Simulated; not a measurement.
Br13+, configuration [Ar] 3d4. Method: non-relativistic Kohn-Sham, PBE, spin-polarised, spherical densities, point nucleus; open shells are filled with parallel spins first; computed with a radial shooting solver on a logarithmic mesh with Libxc functionals.

Normalised radial functions P(r) = r R(r), r in bohr:

```
   r/bohr * 3d up, o 3d down (the largest magnitude, 1.47, reaches the edge; | marks zero, & curves that meet)
 0.003528 &
 0.004976 &
 0.006963 &
 0.009744 &
  0.01363 &
  0.01908 &
   0.0267 &
  0.03736 |&
   0.0527 |  &
  0.07375 |     &
   0.1032 |           &
   0.1444 |                     &
   0.2021 |                                  o*
   0.2828 |                                                &
   0.3957 |                                                      &
   0.5582 |                                              &
    0.781 |                           &
    1.093 |         *o
    1.529 | &
```

3d up: eigenvalue -416.75 eV, 0 radial nodes, <r> = 0.482 bohr, 90 % of the charge inside 0.755 bohr. 3d down (empty): eigenvalue -406.72 eV, 0 radial nodes, <r> = 0.487 bohr, 90 % of the charge inside 0.765 bohr.

The run behind this took 0.15 s (wall time) on one thread (processor not recorded).
